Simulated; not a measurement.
Relaxed structures of CH3BS2, closed shell (PBE0-D4/def2-TZVP; forces vanish, vibrations not checked; lower isomers may exist, and structures with a doubtful reference or unclear bonds are left out; Å). Basis: def2-TZVPP; cores frozen in the correlated methods.

Problem. Rank them by CCSD(T) energy, lowest first, and give each one's height above the lowest. Links in brackets join atoms within 1.22 times the sum of their covalent radii (1.1 for two metals). (To be estimated.)
A.
CH₃BS₂ ([SH][B][CH][SH])
```
7
angstrom
S -2.0519 0.5565 1.0024
B -0.4551 -0.0033 0.6103
C 0.7745 -0.5457 0.2728
S 0.6344 -1.0774 -1.4149
H -1.8401 1.8601 0.7338
H 1.6804 -0.7372 0.8293
H 1.2578 -0.0530 -2.0338
```
B.
CH₃BS₂ ([S][B][CH2][SH])
```
7
angstrom
S -1.7808 1.1397 0.7367
B -0.5844 0.1033 0.4623
C 0.5714 -0.8545 0.1812
S 0.8930 -0.9442 -1.6109
H 0.2971 -1.8698 0.4806
H 1.4766 -0.5850 0.7302
H 0.9692 0.3784 -1.8267
```
C.
CH₃BS₂ ([SH][C][B][SH2])
```
7
angstrom
S -2.4026 0.5498 1.0431
B -0.9906 0.0771 0.1373
C -0.0442 -0.4044 -0.6431
S 1.0344 -1.0996 -1.6873
H -2.4871 1.9142 1.0675
H -2.1114 0.5242 2.3789
H 2.1751 -0.4590 -1.3386
```

Solution. The calculation gives: B (0.0 kJ/mol), A (158.4 kJ/mol), C (435.3 kJ/mol). Heights count from the lowest.

T1 diagnostic: at most 0.020. The restricted Hartree–Fock reference is unstable towards an unrestricted one at one or more of these structures.

For scale, one of the runs: CCSD(T)/def2-TZVPP, 188 basis functions, launched by `dft run in.yaml --threads 2 --pin off --events-out ev --progress --plain --max-ram 4352MiB`. Time: 56 s of wall clock on 2 CPU threads of an Arm Neoverse V1; the host was shared. Peak host memory: 1.8 GiB.
